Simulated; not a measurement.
`C[N]=[Nb]([F])([F])[F]`, charge 0, multiplicity 1.

**Question.** Give a relaxed structure at PBE0-D4/def2-TZVP. (Best estimate.)

**Answer.** The program gave:
Cartesian coordinates in Å:
```
C -0.3544 0.0346 -1.5710
N -0.0426 0.0046 -0.1863
Nb 0.3384 -0.0329 1.5011
F -0.0368 -1.7647 2.1049
F -0.7452 1.2473 2.3324
F 2.1570 0.3829 1.6573
H -1.1264 0.7830 -1.7754
H -0.7234 -0.9407 -1.9033
H 0.5334 0.2858 -2.1597
```
Point group C3v.
This is one stationary point; other conformers may exist.

Wall-clock time of a run on this molecule: PBE0-D4/def2-TZVP vibrational analysis, 5.6 min. It ran on 4 threads of Intel Xeon at 2.5 GHz. Shared host; development build.
